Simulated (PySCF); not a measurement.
**Telling isomers of C7H9FN2 apart by NMR**

- coordinates at the GFN2-xTB level
- NMR shieldings at PBE0/pcSseg-1/GIAO
- code: PySCF 2.14.0 with density-fitted response routines
- single conformer, no solvent, one averaged value for each set of equivalent atoms, no relativistic terms

Referencing at the same level of theory: $^{1}$H and $^{13}$C vs TMS. Splittings of carbon signals by F and P are missing where no couplings were computed. Where no couplings were computed, multiplicities follow the n + 1 count of equivalent neighbours, and m marks all less simple cases (inequivalent or close neighbours, rings, F or P nearby). Shifts are as computed. Against solution values, carbons near 30 ppm lie about +3 ppm off and those near 130 ppm about +5 ppm. Of 1211 compounds with measured shifts, 218 miss one by over three times the rms of a fit or turn the order of signals round; such compounds aren't used in these exercises. OH and NH positions are gas-phase values without hydrogen bonding to other molecules.

(1) Tabulate the signals of `CNNc1ccc(F)cc1`, `CC(C)c1cnnc(F)c1`, `CNNc1cccc(F)c1` and their relative energies.

(2) What is the quickest way to tell CC(C)c1cnnc(F)c1 from CNNc1cccc(F)c1?

(3) What is the quickest way to tell CNNc1ccc(F)cc1 from CC(C)c1cnnc(F)c1?

(4) What is the quickest way to tell CNNc1ccc(F)cc1 from CNNc1cccc(F)c1?

## Answers

(1) 
| SMILES | carbon types | δC | δH | E rel. (kcal/mol) |
| --- | --- | --- | --- | --- |
| CNNc1ccc(F)cc1 | 2×C 4×CH 1×CH3 | 165.5, 149.0, 121.8, 116.0, 39.9 | 7.19 (m, 2H), 7.08 (m, 2H), 4.10 (br s, 1H), 2.91 (br s, 1H), 2.61 (s, 3H) | 3.1 |
| CC(C)c1cnnc(F)c1 | 2×C 3×CH 2×CH3 | 176.5, 157.7, 152.8, 116.7, 38.7, 26.1 | 9.42 (s, 1H), 6.84 (m, 1H), 2.56 (sept, 1H), 1.37 (d, 6H) | 0.0 |
| CNNc1cccc(F)c1 | 2×C 4×CH 1×CH3 | 174.0, 155.0, 136.6, 111.5, 110.0, 101.8, 40.4 | 7.45 (m, 1H), 7.41 (m, 1H), 6.61 (m, 1H), 6.28 (m, 1H), 4.20 (br s, 1H), 2.92 (br s, 1H), 2.64 (s, 3H) | 1.4 |

Energies are electronic energies at PBE0/pcSseg-1 on these geometries, without zero-point or thermal terms, each for the one conformer computed, which needn't be the lowest.

(2) Count the carbon signals: 6 against 7. The first has an sp3 CH on an aromatic ring at 38.7 ppm, the second an aromatic CH at 136.6 ppm. Their most deshielded carbons lie at 176.5 and 174.0 ppm. In the proton spectra the most deshielded non-exchanging signals are 9.42 (s, 1H) and 7.45 (m, 1H).

(3) Count the carbon signals: 5 against 6. The first has a methyl carbon bonded to N (CH3) at 39.9 ppm, the second an sp3 CH on an aromatic ring at 38.7 ppm. Their most deshielded carbons lie at 165.5 and 176.5 ppm. In the proton spectra the most deshielded non-exchanging signals are 7.19 (m, 2H) and 9.42 (s, 1H).

(4) Count the carbon signals: 5 against 7. The first has an aromatic CH at 121.8 ppm, the second an aromatic CH at 136.6 ppm. Their most deshielded carbons lie at 165.5 and 174.0 ppm.

Cost: 3 timed runs behind this (PBE0/pcSseg-1 NMR shielding; inputs of 19 atoms) needed 61 s to 1.7 min of wall time each, on one thread of Arm Neoverse N1 (where recorded). Some hosts were shared with other jobs, which can slow a run.
